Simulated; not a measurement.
Species: Eu31+. Configuration: [Ar] 3d10 4s2 4p2. All-electron calculation, scalar-relativistic Kohn-Sham, r2SCAN, spin-polarised, spherical densities, finite nucleus; open shells are filled with parallel spins first (spin-orbit coupling, left out, can overturn this in heavy ions); meta-GGA in the generalised Kohn-Sham scheme; Fermi nuclear charge, rms radius 5.1115 fm. Program: a radial shooting solver on a logarithmic mesh with Libxc functionals.

Normalised radial functions P(r) = r R(r), r in bohr:

r,3d up
0.00165,0.0001
0.002365,0.0002
0.003417,0.0005
0.004897,0.0014
0.007075,0.0038
0.01014,0.0100
0.01465,0.0265
0.021,0.0666
0.03035,0.1628
0.04349,0.3634
0.06284,0.7458
0.09007,1.3123
0.1301,1.9307
0.1865,2.1911
0.2695,1.7581
0.3863,0.8906
0.5582,0.2313
0.8,0.0248
1.156,0.0006
1.657,0.0000

3d up: eigenvalue -2231.8 eV, 0 radial nodes, <r> = 0.221 bohr, 90 % of the charge inside 0.342 bohr.

Time and hardware: the calculation behind this took 0.17 s (wall time) on one thread (processor not recorded).
